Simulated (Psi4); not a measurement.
The Psi4 input:
```
memory 2 GB

molecule {
-1 1
C    -0.01030605    0.12039198    0.84239216
C     0.00777321    0.03042594   -0.68103923
H    -0.90060325   -0.50218287    1.18466735
H     0.87721669   -0.49440679    1.20530634
H     0.01788960   -0.99414568   -1.16642992
H    -0.87309007    0.53904978   -1.10608662
H     0.89378407    0.54677798   -1.08557470
}

set {
  basis def2-svp
}

energy('blyp')
print_variables()
```

### Question
What does this run give for the total energy, number of basis functions, nuclear repulsion energy?

### Answer

- total energy: -78.9993 Eh
- number of basis functions: 53
- nuclear repulsion energy: 36.2577 Eh

A gas-phase anion may not be bound at this level; its values then depend on the basis.
